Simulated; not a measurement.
Worked example: CH2BrF + C2H3O → CH2F + C2H3BrO

Species: CH2BrF (bromofluoromethane) `FCBr`, singlet; C2H3O (acetyl radical) `C[C]=O`, doublet; CH2F `[CH2]F`, doublet; C2H3BrO `CC(=O)Br`, singlet. A radical takes Br: the energy is the difference in strength between two C–Br bonds in different surroundings.

Shapes, held fixed at every level: PBE0-D4/def2-TZVP. Programs: an electronic-structure code. The zero-point and thermal change to 298 K, harmonic and unscaled (PBE0-D4/def2-TZVP), is -4.7 kJ/mol.

At CCSD(T)/def2-TZVPP; 1 Eh = 2625.50 kJ/mol:

```
species   energy (Eh)
 CH2BrF  -2711.672087
  C2H3O   -152.940188
   CH2F   -138.893050
C2H3BrO  -2725.716413
```

Problem. Work out ΔH(298 K) of the reaction at this level.

Solution. 
1. Products less reactants: (-138.893050) + (-2725.716413) − [(-2711.672087) + (-152.940188)] = 0.002812 Eh = +7.4 kJ/mol.
2. With the thermal change: +7.4 + (-4.7) = +2.7 kJ/mol.

Other levels give -10.6 (r2SCAN0-D4/def2-TZVPP) to +4.3 kJ/mol (CCSD/def2-TZVPP). No measured value is set beside it here. Open shells run unrestricted unless RO is named. Relativity is left out for Br unless named. Correlated rows may include outer-core shells of Br, which these sets cover unevenly.

Timing: 28 timed runs behind this (inputs of 4 to 7 atoms) took 0.45 to 48 s of wall time each (median 2.8 s), on 2 to 4 threads of Intel Xeon Platinum 8375C (where recorded). Some hosts were shared, and the program was a development build.
